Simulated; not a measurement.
A nudged elastic band was laid between two geometries of CH6BClSi (10 atoms, charge 0, multiplicity 1).

All numbers below come from RKS PBE-D4/6-31G* in the program.

```yaml
movable_images: 7
climbing_image: yes
spring: 5.0 eV/Å²
optimiser: quadratic models (default)
start_path: IDPP
force_threshold: 0.05 eV/Å
iteration_limit: 60
end_points: relaxed
```

Image 0:

```xyz
10
Properties=species:S:1:pos:R:3
C -1.408 0.727 -0.047
B -0.471 -0.508 -0.244
Si 1.491 -0.393 0.238
Cl 2.651 -1.979 -0.492
H -1.022 1.567 0.553
H -1.568 1.116 -1.079
H -2.418 0.449 0.306
H -0.931 -1.524 -0.707
H 1.637 -0.386 1.737
H 2.122 0.879 -0.262
```

Image 8:

```xyz
10
Properties=species:S:1:pos:R:3
C -1.321 0.785 -0.398
B -0.324 -0.411 -0.516
Si 1.306 -0.513 0.680
Cl 2.742 -1.906 0.051
H -1.064 1.431 -1.271
H -2.374 0.496 -0.563
H -1.244 1.423 0.498
H -0.522 -1.261 -1.351
H 0.879 -0.909 2.069
H 2.005 0.812 0.804
```

Task: What changes between the two ends?

Result: No bond is made or broken. The dihedral H7–C1–B2–Si3 goes from -142 to -14°. The two ends are copies of one structure, up to a mirror image or an exchange of like atoms.

Task: Give the energies along the band, and the barrier.

Result: It converged. The highest image is number 5 of 0 to 8, 0.031 eV above the ends, which have the same energy within 2 meV. A vibrational analysis at the climbing image gives one clearly imaginary mode, 165i cm⁻¹: a first-order saddle point.

| image | path coordinate (Å) | energy (eV) | dihedral H7–C1–B2–Si3 (°) |
| --- | --- | --- | --- |
| 0 | 0.00 | 0.000 | -142 |
| 1 | 0.43 | 0.003 | -126 |
| 2 | 0.87 | 0.006 | -109 |
| 3 | 1.30 | 0.011 | -92 |
| 4 | 1.74 | 0.023 | -75 |
| 5 | 2.17 | 0.031 | -58 |
| 6 | 2.58 | 0.021 | -42 |
| 7 | 3.00 | 0.006 | -27 |
| 8 | 3.41 | 0.000 | -14 |

Task: What is the geometry of the highest image?

Result: 
```xyz
10
Properties=species:S:1:pos:R:3:forces:R:3
C -1.316 0.806 -0.434 -0.01 0.00 0.00
B -0.329 -0.403 -0.562 0.01 -0.01 0.00
Si 1.301 -0.515 0.642 0.00 0.00 -0.01
Cl 2.686 -1.954 0.003 0.00 0.00 0.00
H -0.776 1.765 -0.565 0.00 0.00 0.00
H -2.175 0.788 -1.125 0.00 0.00 0.00
H -1.708 0.863 0.603 0.00 0.00 0.00
H -0.531 -1.297 -1.348 0.00 0.00 0.00
H 0.886 -0.891 2.040 0.00 0.00 0.00
H 2.044 0.788 0.748 0.00 0.00 0.00
```

Task: What are the harmonic wavenumbers there?

Result: 165i, 14, 116, 240, 314, 509, 533, 587, 684, 775, 853, 892, 911, 955, 1120, 1303, 1434, 1438, 2145, 2160, 2579, 2952, 3002, 3070 cm⁻¹.

The run took 62 s on 1 thread of Intel(R) Xeon(R) 6975P-C (Granite Rapids) (shared host), peak memory 0.14 GiB.
